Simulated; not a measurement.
Program: an electronic-structure code.

Input file:

```yaml
accuracy: low
crystal:
  lattice:
    - [6.573138, 0.0, 0.0]
    - [0.0, 6.573138, 0.0]
    - [0.0, 0.0, 6.573138]
  atoms:
    - { symbol: O, position: [0.7891993, 0.43653916, 0.99831169] }
    - { symbol: H, position: [0.85025797, 0.56912474, 1.04851959] }
    - { symbol: H, position: [0.81831729, 0.33957621, 1.09825309] }
    - { symbol: O, position: [0.18097016, 0.36575838, 0.51389802] }
    - { symbol: H, position: [0.21608017, 0.26416982, 0.62028063] }
    - { symbol: H, position: [0.29887927, 0.39012571, 0.41842189] }
    - { symbol: O, position: [0.40374094, 0.76714045, 0.85752682] }
    - { symbol: H, position: [0.26731316, 0.76065894, 0.79517351] }
    - { symbol: H, position: [0.41902958, 0.66150756, 0.96208748] }
    - { symbol: O, position: [0.67317985, 0.6692813, 0.4376255] }
    - { symbol: H, position: [0.68312314, 0.53457944, 0.4598691] }
    - { symbol: H, position: [0.7756469, 0.71718558, 0.32684103] }
    - { symbol: O, position: [0.88954747, 0.17080416, 0.3040205] }
    - { symbol: H, position: [1.01737872, 0.22837063, 0.37743408] }
    - { symbol: H, position: [0.92246353, 0.04158695, 0.238005] }
    - { symbol: O, position: [0.01570387, 0.78167649, 0.71084728] }
    - { symbol: H, position: [0.02487916, 0.66624805, 0.6185762] }
    - { symbol: H, position: [-0.02686969, 0.73806997, 0.84784688] }
    - { symbol: O, position: [0.58663602, 0.21127481, 0.62168741] }
    - { symbol: H, position: [0.65193348, 0.24993237, 0.49832248] }
    - { symbol: H, position: [0.65883669, 0.26943841, 0.73084604] }
    - { symbol: O, position: [0.42364341, 0.37129964, 0.12525474] }
    - { symbol: H, position: [0.56310568, 0.41007448, 0.06840299] }
    - { symbol: H, position: [0.38236882, 0.25545782, 0.03789827] }
    - { symbol: Li, position: [0.64586835, 0.86180862, 0.64590772] }
    - { symbol: O, position: [-0.08687971, 0.79694783, 0.15868788] }
    - { symbol: H, position: [0.03635219, 0.72831507, 0.1741176] }
basis:
  ecutwfc: 500.0
kpoints:
  mp_grid: { grid: [1, 1, 1] }
hamiltonian:
  xc: r2scan
  dispersion: d3bj
scf:
  occupations: { method: fermi_dirac, width: 0.05 }
  lower_state_search: "off"
  max_iter: 59
md:
  timestep: 0.5
  n_steps: 25
  ensemble: nve
  temperature: 500.0
  initial_velocities: maxwell_boltzmann
  seed: 486392
  friction: 0.05
  masses: [{ species: H, mass: 2.014 }]
  temperature_schedule: [{ n_steps: 10, end_temperature: 100.0 }]
```

Run as:

```bash
$ dft run input.yaml --threads 1 --pin off --max-ram 3072MiB --backend cpu --events-out ev --progress --plain --runs-dir out
```

Question: What happens when this is run?

Answer: The input was rejected before any iteration.

```
Error: invalid value for `md.friction`: only applies to ensemble: nvt_langevin or npt_langevin — drop it or switch ensemble
```

The r2SCAN-D3(BJ) dynamics run behind this (27 atoms in its input) lasted 0.02 s of wall time on one thread of Arm Neoverse V1. The host was shared with other jobs. The program was a development build.
